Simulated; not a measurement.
Species: Sb. Configuration: [Kr] 4d10 5s2 5p3.

Method: scalar-relativistic Kohn-Sham, HCTH/407, spin-polarised, spherical densities, finite nucleus; open shells are filled with parallel spins first (spin-orbit coupling, left out, can overturn this in heavy ions); Fermi nuclear charge, rms radius 4.6802 fm; computed with a radial shooting solver on a logarithmic mesh with Libxc functionals.

Energy parts (eV):
total: -176477.368
kinetic: 184542.366
electron-nucleus: -426785.969
Hartree: 70514.528
exchange-correlation: -4748.293

Orbitals (lengths in bohr, moments of r in powers of bohr; <r^-3> diverges for s and p1/2; r(max) is where P^2 peaks):
| orbital | occ. | eigenvalue (eV) | r(max) | <r^-3> | <r^2> |
|---|---|---|---|---|---|
| 1s up | 1 | -30294.41 | 0.01836 | - | 0.001095 |
| 1s down | 1 | -30294.34 | 0.01836 | - | 0.001095 |
| 2s up | 1 | -4616.326 | 0.1037 | - | 0.01773 |
| 2s down | 1 | -4616.298 | 0.1037 | - | 0.01773 |
| 2p up | 3 | -4147.099 | 0.08304 | 5037 | 0.01400 |
| 2p down | 3 | -4147.041 | 0.08304 | 5037 | 0.01400 |
| 3s up | 1 | -906.2820 | 0.2999 | - | 0.1248 |
| 3s down | 1 | -906.2259 | 0.2999 | - | 0.1247 |
| 3p up | 3 | -753.0802 | 0.2933 | 945.2 | 0.1251 |
| 3p down | 3 | -753.0149 | 0.2933 | 945.2 | 0.1251 |
| 3d up | 5 | -519.0961 | 0.2438 | 130.4 | 0.1102 |
| 3d down | 5 | -519.0348 | 0.2438 | 130.4 | 0.1101 |
| 4s up | 1 | -149.5177 | 0.7222 | - | 0.7055 |
| 4s down | 1 | -149.4181 | 0.7225 | - | 0.7055 |
| 4p up | 3 | -102.5107 | 0.7614 | 175.3 | 0.8262 |
| 4p down | 3 | -102.4191 | 0.7618 | 175.2 | 0.8246 |
| 4d up | 5 | -34.1475 | 0.8441 | 17.07 | 1.251 |
| 4d down | 5 | -33.8916 | 0.8440 | 17.26 | 1.221 |
| 5s up | 1 | -13.6630 | 1.911 | - | 5.611 |
| 5s down | 1 | -11.2584 | 1.865 | - | 6.154 |
| 5p up | 3 | -5.6114 | 2.331 | 12.81 | 9.171 |

The highest occupied level is 5p up at -5.611 eV. Summed over all electrons, <r^2> = 60.23 bohr^2, which gives a Langevin (diamagnetic) susceptibility term of -47.7 x 10^-6 cm^3/mol. The spin density at the nucleus is -0.780 e/bohr^3 (1s -0.323, 2s 0.090, 3s 0.014, 4s 0.522, 5s -1.082). The electron density at the nucleus is 2.148e+05 e/bohr^3 (large components only). The density falls to 0.001 e/bohr^3 at r = 4.64 bohr.

Empty levels of this run are not shown, since the potential may be unsettled where no density lies.

The run behind this needed 0.46 s on one thread (processor not recorded).
